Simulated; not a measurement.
Values are calculated unless marked as measured or tabulated.
Dy2+, 64 electrons, occupied as [Xe] 4f8 5f2 (not the ground configuration). Level of theory: scalar-relativistic Kohn-Sham, SCAN, spin-polarised, spherical densities, finite nucleus; open shells are filled with parallel spins first (spin-orbit coupling, left out, can overturn this in heavy ions); meta-GGA in the generalised Kohn-Sham scheme; Fermi nuclear charge, rms radius 5.2218 fm (a radial shooting solver on a logarithmic mesh with Libxc functionals).

Unscreened Slater integrals over Kohn-Sham orbitals (hartree). They are taken over the spin-up orbitals.

F0(5f,5f): 0.19207
F2(5f,5f): 0.10193
F4(5f,5f): 0.066979
F6(5f,5f): 0.049171
F0(5f,4f): 0.25200
F2(5f,4f): 0.021241
F4(5f,4f): 0.0071448
F6(5f,4f): 0.0042371
G0(5f,4f): 0.0065615
G2(5f,4f): 0.0063827
G4(5f,4f): 0.0045554
G6(5f,4f): 0.0034211
F0(5f,5p): 0.24599
F2(5f,5p): 0.047465
G2(5f,5p): 0.013544
G4(5f,5p): 0.0093637
F0(5f,5s): 0.24731
G3(5f,5s): 0.0057845
F0(4f,4f): 1.2245
F2(4f,4f): 0.58666
F4(4f,4f): 0.36897
F6(4f,4f): 0.26569
F0(4f,5p): 0.76219
F2(4f,5p): 0.26040
G2(4f,5p): 0.12632
G4(4f,5p): 0.099950
F0(4f,5s): 0.84867
G3(4f,5s): 0.15050
F0(5p,5p): 0.63248
F2(5p,5p): 0.34246
F0(5p,5s): 0.67282
G1(5p,5s): 0.45237
F0(5s,5s): 0.72470

Derived for the open shells (J is the average intra-shell exchange parameter used in DFT+U). 4f: F4/F2 = 0.629, F6/F2 = 0.453, J = (286 F2 + 195 F4 + 250 F6)/6435 = 0.04758 hartree. 5f: F4/F2 = 0.657, F6/F2 = 0.482, J = (286 F2 + 195 F4 + 250 F6)/6435 = 0.008470 hartree.

Timing: the run behind this took 0.2 s (wall time) on one thread (processor not recorded).
